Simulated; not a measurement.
Reaction (redistribution): `OB[NH][GaH2]` + `BSC=C` → `C=CSBO` + `B[NH][GaH2]`

Gas-phase electronic energies from the program, PBE0-D4/def2-TZVP geometries. CCSD(T)/CBS adds triple-zeta CCSD(T) − MP2 to the extrapolated MP2 energy (def2 sets, frozen cores). DFT in def2-TZVPP. For Ga outer-core shells are correlated without core-valence functions, which leaves a few kJ/mol of doubt a bond. Scalar relativity is left out up to krypton. Each species was taken in one conformer, which may not be the lowest. Close contacts that the SMILES don't draw, and that count in the energies: Ga···O 2.21 Å in `OB[NH][GaH2]`.

| level | ΔE (kJ/mol) |
| --- | --- |
| PBE0-D4 | 5.9 |
| B2PLYP | 3.2 |

Question: What does CCSD(T)/CBS give? (Estimate.)

Answer: The calculation gave: +7.2 kJ/mol. The listed levels differ from it by -1.3, -4.0 kJ/mol.

Largest T1 diagnostic among the species: 0.014.

In def2-TZVPP, CCSD(T) changes the Hartree–Fock value by +4.6 kJ/mol (the triples alone add +0.5 kJ/mol) and MP2 changes it by +4.1 kJ/mol. From PBE to PBE0 (25 % exact exchange), in def2-TZVPP and without D4, ΔE moves by +4.2 kJ/mol.

CCSD(T)/CBS has its own doubt, a few kJ/mol and more with outer-core shells, so smaller differences from it don't rank the levels.

Wall-clock times of runs on species here (8 to 10 atoms): PBE0-D4/def2-TZVPP single point (4 runs), 2.6 to 4 s each on 2 to 4 threads; PBE0-D4/def2-TZVP vibrational analysis (3 runs), 84 s to 2.4 min each on 2 threads. They ran on various AMD EPYC and Arm Neoverse processors. The hosts were shared, and the program was a development build.
